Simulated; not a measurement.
`O/[C]([AlH2])=C\Cl` + `C1C[SiH2]1` → `[AlH2][CH]1C[SiH2]1` + `O/C=C\Cl`  (formal exchange of groups at the Al–C bond)

Isolated molecules relaxed with PBE0-D4/def2-TZVP; ΔE leaves out vibrations. CCSD(T)/CBS is the MP2 limit (def2-TZVPP, def2-QZVPP) plus CCSD(T) − MP2 in def2-TZVPP, frozen cores. Double bonds are as drawn, so ΔE can hold a change between cis and trans. DFT in def2-TZVPP. B3LYP here is the variant with VWN-RPA as its local correlation; programs differ in this. One conformer a species, not always the lowest.

```tsv
level	ΔE (kcal/mol)
PBE0-D4	-3.7
B3LYP-D4	-2.3
PBE0	-3.5
CCSD/CBS(def2)	-3.3
```

Question: What does CCSD(T)/CBS give? (An estimate is asked.)

Answer: The calculation gave: -3.5 kcal/mol. The listed levels differ from it by -0.2, 1.2, 0.0, 0.2 kcal/mol.

Largest T1 diagnostic among the species: 0.013.

In def2-TZVPP, CCSD(T) changes the Hartree–Fock value by −1.3 kcal/mol (the triples alone add −0.2 kcal/mol) and MP2 changes it by −1.7 kcal/mol.

CCSD(T)/CBS has its own doubt, a few kJ/mol and more with outer-core shells, so smaller differences from it don't rank the levels.

Wall times of runs on species here (7 to 11 atoms): PBE0-D4/def2-TZVPP single point (4 runs), 2.5 to 5.5 s each on 2 to 4 threads; PBE0-D4/def2-TZVP vibrational analysis (3 runs), 75 s to 3.6 min each on 2 threads. They ran on various Arm Neoverse and Intel Xeon processors. The hosts were shared with other jobs. The program was a development build.
